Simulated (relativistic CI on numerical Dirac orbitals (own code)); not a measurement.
Energy levels of Lv XXIX

Calculated at this level of theory: Dirac-Coulomb-Breit CI, orbitals from a KLI potential per configuration, QED by a radiative potential, unscaled Slater integrals (own radial code, finite nucleus).

Configuration list (outside the closed core [Kr] 4d10 4f14 5p6 5d10): 5s²5f⁸6s², 5s²5f¹⁰, 5s²5f⁹6s, 5s²5f⁸6s6p, 5s²5f⁶6s²6p², 5s²5f⁷6s²7s, 5s5f⁹6s², 5f¹⁰6s². The list is cut by size and lacks configurations that can hold low levels.

The lowest level is 5s²5f⁸6s² ⁵G6, with 32 % of that term; Hund's rules for 5s²5f⁸6s² give ⁷F with J = 6, of which the calculation keeps J, while another term leads.

| No. | Configuration | Term | J | E (cm⁻¹) | % | Next component (%) | Lifetime (s) |
| --- | --- | --- | --- | --- | --- | --- | --- |
| 1 | 5s²5f⁸6s² | ⁵G | 6 | 0.0 | 32 | 22 ³H |  |
| 2 | 5s²5f⁸6s² | ³F | 4 | 6782.7 | 25 | 23 ⁵D | 5.75e+04 |
| 3 | 5s²5f⁸6s² | ³P | 2 | 27160.7 | 25 | 19 ⁵D | 8.74e+01 |
| 4 | 5s²5f⁸6s² | ³P | 0 | 52804.9 | 39 | 30 ⁵D | 1.38e+01 |
| 5 | 5s²5f⁸6s² | ⁷F | 5 | 56179.8 | 43 | 27 ⁵G | 1.55e-04 |
| 6 | 5s²5f⁸6s² | ⁷F | 6 | 61762.4 | 34 | 20 ³K | 1.15e-04 |
| 7 | 5s²5f⁸6s² | ⁷F | 3 | 63124.6 | 31 | 24 ⁵D | 1.25e-04 |
| 8 | 5s²5f⁸6s² | ⁵D | 1 | 74843.7 | 38 | 32 ⁷F | 1.61e-04 |
| 9 | 5s²5f⁸6s² | ⁵D | 4 | 76501.9 | 25 | 23 ³H | 1.21e-04 |
| 10 | 5s²5f⁸6s² | ³M | 10 | 83138.9 | 40 | 33 ⁵L |  |
| 11 | 5s²5f⁸6s² | ³I | 7 | 83541.1 | 26 | 22 ³K | 2.78e-04 |
| 12 | 5s²5f⁸6s² | ³G | 5 | 91809.3 | 18 | 16 ³H | 1.71e-04 |
| 13 | 5s²5f⁸6s² | ³K | 8 | 92008.4 | 33 | 20 ⁵I | 1.27e-01 |
| 14 | 5s²5f⁸6s² | ³L | 9 | 96438.1 | 28 | 25 ⁵K | 4.29e-02 |
| 15 | 5s²5f⁸6s² | ³F | 3 | 97160.6 | 19 | 19 ³G | 2.27e-04 |
| 16 | 5s²5f⁸6s² | ³H | 5 | 98718.4 | 23 | 22 ³G | 1.39e-04 |
| 17 | 5s²5f⁸6s² | ³H | 6 | 99331.3 | 29 | 19 ³I | 2.91e-03 |
| 18 | 5s²5f⁸6s² | ³F | 2 | 103151.4 | 38 | 26 ⁵G | 2.61e-04 |
| 19 | 5s²5f⁸6s² | ³I | 7 | 106251.0 | 30 | 21 ³K | 2.40e-03 |
| 20 | 5s²5f⁸6s² | ⁵P | 2 | 111690.1 | 21 | 19 ³P | 3.24e-04 |
| 21 | 5s²5f⁸6s² | ⁵G | 4 | 113496.9 | 22 | 17 ³F | 2.49e-04 |
| 22 | 5s²5f⁸6s² | ⁵D | 3 | 114904.8 | 29 | 17 ³F | 3.26e-04 |
| 23 | 5s²5f⁸6s² | ⁵H | 6 | 118490.1 | 23 | 22 ³H | 5.93e-04 |
| 24 | 5s²5f⁸6s² | ³F | 2 | 120113.3 | 22 | 16 ³D | 1.42e-04 |
| 25 | 5s²5f⁸6s² | ³H | 4 | 120170.7 | 34 | 21 ¹G | 1.91e-03 |
| 26 | 5s²5f⁸6s² | ³K | 8 | 122713.3 | 34 | 20 ⁵K | 6.72e-03 |
| 27 | 5s²5f⁸6s² | ⁷F | 4 | 125608.1 | 36 | 21 ⁵D | 7.00e-05 |
| 28 | 5s²5f⁸6s² | ³H | 5 | 126921.1 | 25 | 20 ³I | 3.02e-04 |
| 29 | 5s²5f⁸6s² | ³P | 0 | 130547.8 | 40 | 30 ⁵D | 1.14e-04 |
| 30 | 5s²5f⁸6s² | ⁵F | 1 | 131430.4 | 28 | 27 ³D | 1.40e-04 |
| 31 | 5s²5f⁸6s² | ³P | 2 | 135520.9 | 40 | 29 ⁷F | 6.00e-05 |
| 32 | 5s²5f⁸6s² | ⁷F | 6 | 136153.2 | 22 | 22 ³H | 5.72e-05 |
| 33 | 5s²5f⁸6s² | ³I | 7 | 137402.8 | 31 | 21 ⁵I | 1.77e-03 |
| 34 | 5s²5f⁸6s² | ⁷F | 5 | 140753.3 | 28 | 27 ³G | 7.63e-05 |
| 35 | 5s²5f⁸6s² | ¹S | 0 | 141732.3 | 36 | 26 ⁷F | 8.61e-05 |
| 36 | 5s²5f⁸6s² | ³F | 3 | 143185.6 | 35 | 18 ¹F | 3.43e-04 |
| 37 | 5s²5f⁹6s | ⁷H° | 8 | 146335.3 | 43 | 37 ⁵I° | 2.34e-05 |
| 38 | 5s²5f⁸6s² | ³I | 6 | 148108.5 | 24 | 20 ¹I | 3.43e-04 |
| 39 | 5s²5f⁸6s² | ⁵H | 7 | 148267.4 | 42 | 31 ⁵L | 1.10e-04 |
| 40 | 5s²5f⁸6s² | ³D | 1 | 150137.9 | 68 | 10 ⁵D | 4.73e-04 |
| 41 | 5s²5f⁸6s² | ⁵L | 10 | 153469.1 | 41 | 29 ³O | 1.28e-04 |
| 42 | 5s²5f⁸6s² | ⁵L | 9 | 154096.3 | 52 | 22 ³M | 1.44e-04 |
| 43 | 5s²5f⁸6s² | ⁵L | 8 | 154290.7 | 44 | 23 ³K | 1.57e-04 |
| 44 | 5s²5f⁸6s² | ⁵D | 3 | 154323.6 | 17 | 15 ⁷F | 6.04e-05 |
| 45 | 5s²5f⁸6s² | ³G | 4 | 154825.7 | 24 | 22 ³H | 2.25e-04 |
| 46 | 5s²5f⁸6s² | ⁵I | 4 | 156326.1 | 27 | 16 ³H | 6.62e-05 |
| 47 | 5s²5f⁸6s² | ⁵H | 6 | 160490.8 | 34 | 17 ⁵I | 9.50e-05 |
| 48 | 5s²5f⁸6s² | ⁵G | 5 | 162205.2 | 19 | 18 ⁵I | 7.35e-05 |
| 49 | 5s²5f⁸6s² | ³F | 2 | 162655.5 | 36 | 25 ³D | 1.39e-03 |
| 50 | 5s²5f⁸6s² | ³G | 4 | 165917.1 | 23 | 22 ¹G | 1.97e-04 |
| 51 | 5s²5f⁸6s² | ³G | 3 | 166355.2 | 27 | 24 ³F | 5.43e-04 |
| 52 | 5s²5f⁸6s² | ³N | 11 | 167313.1 | 53 | 47 ³O | 4.96e-04 |
| 53 | 5s²5f⁹6s | ⁵F° | 5 | 167526.4 | 40 | 19 ³G° | 6.74e-07 |
| 54 | 5s²5f⁸6s² | ³O | 12 | 167805.3 | 66 | 34 ¹Q | 8.28e+00 |
| 55 | 5s²5f⁸6s² | ⁵I | 8 | 168500.9 | 26 | 25 ¹L | 1.05e-04 |
| 56 | 5s²5f⁸6s² | ⁵H | 3 | 168652.1 | 37 | 19 ⁵G | 9.89e-05 |
| 57 | 5s²5f⁸6s² | ⁵K | 9 | 169056.3 | 42 | 26 ³N | 1.06e-04 |
| 58 | 5s²5f⁸6s² | ⁵G | 6 | 169313.2 | 21 | 15 ³K | 9.48e-05 |
| 59 | 5s²5f⁸6s² | ³F | 4 | 169735.3 | 25 | 18 ³G | 1.18e-04 |
| 60 | 5s²5f⁸6s² | ³H | 5 | 170222.6 | 31 | 15 ³I | 1.95e-04 |
| 61 | 5s²5f⁹6s | ⁵G° | 6 | 170710.3 | 41 | 23 ⁷F° | 2.25e-06 |
| 62 | 5s²5f⁸6s² | ⁵G | 2 | 170884.1 | 34 | 19 ³P | 7.33e-05 |
| 63 | 5s²5f⁸6s² | ⁵I | 7 | 171309.2 | 38 | 22 ³K | 1.32e-04 |
| 64 | 5s²5f⁸6s² | ⁵P | 1 | 172590.8 | 34 | 32 ⁵D | 8.19e-05 |
| 65 | 5s²5f⁹6s | ³I° | 7 | 172747.3 | 19 | 17 ⁵I° | 7.15e-06 |
| 66 | 5s²5f⁸6s² | ⁵I | 5 | 175341.9 | 23 | 21 ³G | 1.04e-04 |
| 67 | 5s²5f⁸6s² | ⁵G | 4 | 177773.9 | 26 | 25 ⁵H | 6.31e-05 |
| 68 | 5s²5f⁸6s² | ⁵P | 3 | 178069.3 | 26 | 19 ⁵G | 1.14e-04 |
| 69 | 5s²5f⁸6s² | ³M | 10 | 178184.6 | 70 | 20 ³N | 6.50e-04 |
| 70 | 5s²5f⁸6s² | ³P | 1 | 179195.6 | 28 | 24 ⁵D | 7.26e-05 |

Energies count from the lowest computed level; ° marks odd parity; lifetimes are radiative, by E1, M1, E2, M2 decay to levels of this space only; some are left blank where a channel outside the calculation adds to the decay or the decay crosses a small, uncertain gap.

The mean weight of the leading LS term, summed over parents, in these 70 levels is 33 %, and that of the leading jj configuration (from the same eigenvectors) 83 %, so jj coupling describes them better and the LS labels are nominal.

At this charge transitions that keep the count of f electrons are usually good to a few per cent. Terms inside the open d or f shell come out 10 to 20 % too wide with unscaled integrals. Levels that differ in their count of f electrons can be misplaced by several ten thousand cm⁻¹, since the correlation energy of f electrons is missing or only estimated; rates across such gaps can be off by orders of magnitude.

LS names give the leading component of a level, which can be under half, so a name can repeat, a term be missing and a line seem to break the LS rules.

Timing: the run behind this took 33 s on one thread (processor not recorded).
